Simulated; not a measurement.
Reaction (redistribution): `[F][SnH2][CH2]Cl` + `C#C[SiH2][GeH3]` → `C#[C][SnH2][F]` + `ClC[SiH2][GeH3]`

Gas-phase electronic energies from the program, PBE0-D4/def2-TZVP geometries. CCSD(T)/CBS adds triple-zeta CCSD(T) − MP2 to the extrapolated MP2 energy (def2 sets, frozen cores). Functionals use def2-TZVPP. B3LYP here is the variant with VWN-RPA as its local correlation; programs differ in this. Elements past krypton have def2 core potentials. For Ge, Sn outer-core shells are correlated without core-valence functions, which leaves a few kJ/mol of doubt a bond. Scalar relativity is left out up to krypton. One conformer a species, not always the lowest.

```
             level  ΔE (kJ/mol)  difference from CCSD(T)/CBS
            PBE-D4         12.9                          4.7
         r2SCAN-D4         12.0                          3.8
           PBE0-D4          9.6                          1.4
          B3LYP-D4         11.6                          3.4
           ωB97X-V          6.2                         -2.0
           ωB97M-V          6.2                         -2.0
            B2PLYP         10.4                          2.2
            r2SCAN         12.4                          4.2
              PBE0         11.1                          2.9
             B3LYP         14.2                          6.0
     HF/def2-TZVPP          4.7                         -3.5
SCS-MP2/def2-TZVPP          5.4                         -2.8
CCSD(T)/def2-TZVPP          3.9                         -4.3
    MP2/def2-QZVPP          8.5                          0.3
      HF/CBS(def2)          4.9                         -3.3
     MP2/CBS(def2)         10.3                          2.1
       CCSD(T)/CBS          8.2                            0
```

Largest T1 diagnostic among the species: 0.014.

From PBE to PBE0 (25 % exact exchange), in def2-TZVPP and without D4, ΔE moves by −3.5 kJ/mol.

CCSD(T)/CBS has its own doubt, a few kJ/mol and more with outer-core shells, so smaller differences from it don't rank the levels.

Wall times of runs on species here (7 to 11 atoms): PBE-D4/def2-TZVPP single point (4 runs), 1 to 4.1 s each; B3LYP-D4/def2-TZVPP single point (4 runs), 1.8 to 7.5 s each; B97M-V/def2-TZVPP single point (3 runs), 3 to 17 s each; wB97M-V/def2-TZVPP single point (4 runs), 3.8 to 20 s each; MP2/def2-QZVPP single point (4 runs), 7 to 34 s each; CCSD(T)/def2-TZVPP single point (4 runs), 25 s to 3.8 min each. They ran on 2 to 4 threads of various Arm Neoverse and Intel Xeon processors (where recorded). Some hosts were shared, and the program was a development build.
